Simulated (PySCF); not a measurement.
**Structure from 2D NMR**

Compound of formula C8H16N2. Correlations simulated from computed shifts and the bond graph:

HSQC (one-bond C–H):
```tsv
δH	δC
3.43	49.9
2.24	41.9
1.99	26.3
1.61	32.6
1.57	31.0
1.52	31.1
1.01	18.7
```

COSY cross peaks (H two or three bonds apart, from the bond graph; peaks can be absent where the dihedral angle is near 90°):
```tsv
δH	δH
3.43	1.01
2.24	1.61
1.99	1.52
1.61	1.57
1.57	1.52
```

HMBC (two and three bonds, from the bond graph):
```tsv
δH	δC
3.43	18.7
2.24	141.9, 32.6, 31.0, 26.3
1.99	141.9, 41.9, 31.1, 31.0
1.61	141.9, 41.9, 31.1, 31.0
1.57	41.9, 32.6, 31.1, 26.3
1.52	141.9, 32.6, 31.0, 26.3
1.01	49.9
```

Carbons without hydrogens: δ 141.9.

No solvent, no relativistic terms, one conformer, fast rotation and ring inversion assumed for equivalent nuclei. Structure optimised with GFN2-xTB; shielding tensors at PBE0/pcSseg-1 (GIAO); PySCF 2.14.

Shifts are taken against calculated references (same method and geometry level): ¹H (σ = 31.72 ppm) and ¹³C (σ = 186.93 ppm) against TMS.

Exchangeable hydrogens are left out of these lists.

Question: Which molecule is this?

Answer: `CCNN=C1CCCCC1`.

Numbering as in the mapped SMILES `[CH3:1][CH2:2][NH:3][N:4]=[C:5]1[CH2:6][CH2:7][CH2:8][CH2:9][CH2:10]1`. Hydrogens are named by the atom that carries them.

1. δC 141.9 is C5, a C=N carbon.
2. δC 49.9 is C2, an sp3 CH2 bonded to N (δH 3.43).
3. δC 41.9 is C10, an sp3 CH2 in a ring (δH 2.24).
4. δC 32.6 is C9, an sp3 CH2 in a ring (δH 1.61).
5. δC 31.1 is C7, an sp3 CH2 in a ring (δH 1.52).
6. δC 31.0 is C8, an sp3 CH2 in a ring (δH 1.57).
7. δC 26.3 is C6, an sp3 CH2 in a ring (δH 1.99).
8. δC 18.7 is C1, a methyl carbon (δH 1.01).
9. HMBC from δH 2.24 reaches the proton-free carbon C5.
10. HMBC from δH 1.99 reaches the proton-free carbon C5.
11. HMBC from δH 1.61 reaches the proton-free carbon C5.
12. HMBC from δH 1.52 reaches the proton-free carbon C5.
13. COSY links 3.43–1.01, 2.24–1.61, 1.99–1.52, 1.61–1.57, 1.57–1.52.

The shifts were computed for this structure.

OH/NH shifts are gas-phase values; hydrogen bonding in solution moves them, usually downfield. Shifts are as computed. Against solution values, carbons near 30 ppm lie about +3 ppm off and those near 130 ppm about +5 ppm. Of 1211 compounds with measured shifts, 218 miss one by over three times the rms of a fit or turn the order of signals round; such compounds aren't used in these exercises.

Cost: the PBE0/pcSseg-1 NMR shielding run behind this (26 atoms in its input) took 3.2 min of wall time on one thread (processor not recorded).
